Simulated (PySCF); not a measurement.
C₅H₆O, SMILES C=C[C@H]1C=CO1.

Geometry optimised at ωB97X-D3(BJ)/def2-SVP. The structure was generated by enumeration; whether it is a known compound was not checked. The values are those of a single conformer.

Vertical ionisation energy (IE) and electron affinity (EA) in eV. Rows of orbital energies are one-electron estimates. Where ΔSCF, EOM or ADC give a negative EA the extra electron is unbound and the value depends on the basis.

| level | IE | EA |
|---|---|---|
| −ε(HOMO), −ε(LUMO), r2SCAN/def2-TZVP (PySCF) | 5.62 | 0.78 |
| −ε(HOMO), −ε(LUMO), PBE/def2-TZVP (PySCF) | 5.41 | 1.00 |
